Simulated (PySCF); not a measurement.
## Dipole polarisabilities along the 5p block, charge +1

Calculated with PySCF 2.14 for the ground configurations, without spin-orbit coupling: coupled response for Hartree-Fock and DFT, finite fields for MP2 and CCSD(T), with In 4s2 4p6 4d10; Sn 4s2 4p6 4d10; Sb 4s2 4p6 4d10; Te 4s2 4p6 4d10; I 4s2 4p6 4d10; Xe 4s2 4p6 4d10 frozen. Mean α in bohr³, C₆ of like pairs in atomic units.

| species | α UHF | α PBE | α PBE0 | α MP2 | α CCSD(T) | C₆ UHF | C₆ PBE | C₆ PBE0 |
| --- | --- | --- | --- | --- | --- | --- | --- | --- |
| In⁺ [Kr] 4d10 5s2 (aug-cc-pVDZ-PP with ECP28MDF, ECP) | 29.24 | 22.89 | 24.21 | 28.08 | 27.34 | 187.3 | 132.1 | 143.2 |
| Sn⁺ [Kr] 4d10 5s2 5p1 (aug-cc-pVDZ-PP with ECP28MDF, ECP) | 29.04 | 27.01 | 27.16 | 28.44 | 27.91 | 214.5 | 188.9 | 192.1 |
| Sb⁺ [Kr] 4d10 5s2 5p2 (aug-cc-pVDZ-PP with ECP28MDF, ECP) | 25.91 | 25.30 | 25.14 | 25.38 | 25.10 | 204.4 | 194.1 | 193.7 |
| Te⁺ [Kr] 4d10 5s2 5p3 (aug-cc-pVDZ-PP with ECP28MDF, ECP) | 22.73 | 22.64 | 22.41 | 22.26 | 22.20 | 185.8 | 182.5 | 180.7 |
| I⁺ [Kr] 4d10 5s2 5p4 (aug-cc-pVDZ-PP with ECP28MDF, ECP) | 20.27 | 20.65 | 20.38 | 20.22 | 20.28 | 169.9 | 172.5 | 169.9 |
| Xe⁺ [Kr] 4d10 5s2 5p5 (aug-cc-pVDZ-PP with ECP28MDF, ECP) | 17.77 | 18.28 | 18.03 | 17.78 | 17.88 | 150.0 | 154.4 | 151.9 |

The values depend on the diffuse functions of the basis.
